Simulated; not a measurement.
```yaml
crystal:
  periodic: [false, false, false]
  atoms:
    - {symbol: C, position_ang: [-1.890642, 0.744640, 0.734139]}
    - {symbol: C, position_ang: [-0.550785, 0.182937, 0.421998]}
    - {symbol: C, position_ang: [-0.439012, -1.264196, -0.124940]}
    - {symbol: C, position_ang: [0.964633, -1.333088, -0.765293]}
    - {symbol: C, position_ang: [1.281546, 0.120631, -1.196797]}
    - {symbol: C, position_ang: [0.495502, 0.970163, -0.226927]}
    - {symbol: C, position_ang: [0.598751, 0.705457, 1.219456]}
    - {symbol: H, position_ang: [-2.453733, 0.267348, 1.467295]}
    - {symbol: H, position_ang: [-1.904766, 1.779109, 0.967138]}
    - {symbol: H, position_ang: [-2.552693, 0.627314, -0.245290]}
    - {symbol: H, position_ang: [-0.580268, -1.972069, 0.649838]}
    - {symbol: H, position_ang: [-1.198396, -1.354947, -0.882687]}
    - {symbol: H, position_ang: [1.684202, -1.620119, 0.057414]}
    - {symbol: H, position_ang: [1.063256, -2.086160, -1.498464]}
    - {symbol: H, position_ang: [2.352471, 0.365649, -1.214043]}
    - {symbol: H, position_ang: [0.944140, 0.279669, -2.221327]}
    - {symbol: H, position_ang: [0.312618, 1.976303, -0.546540]}
    - {symbol: H, position_ang: [1.343688, -0.011211, 1.544740]}
    - {symbol: H, position_ang: [0.434935, 1.522168, 1.870180]}
basis:
  gaussian: {orbitals: aug-cc-pVDZ}
magnetization: {spin_polarized: true, initial_magnetization: 1}
hamiltonian: {xc: {name: revPBE}}
output: {forces: true}
```

```sh
$ dft run in.yaml --threads 2 --pin off --events-out ev --progress --plain --max-ram 32768MiB --backend cpu
```

It prints (some lines left out):

```
Error: a molecule whose nuclei and cores have a total charge of 54 cannot have a net charge of 0 together with 1 unpaired electrons
```

Task: What is wrong with this run?

Result: The number of unpaired electrons doesn't fit the electron count. The program refused the input.
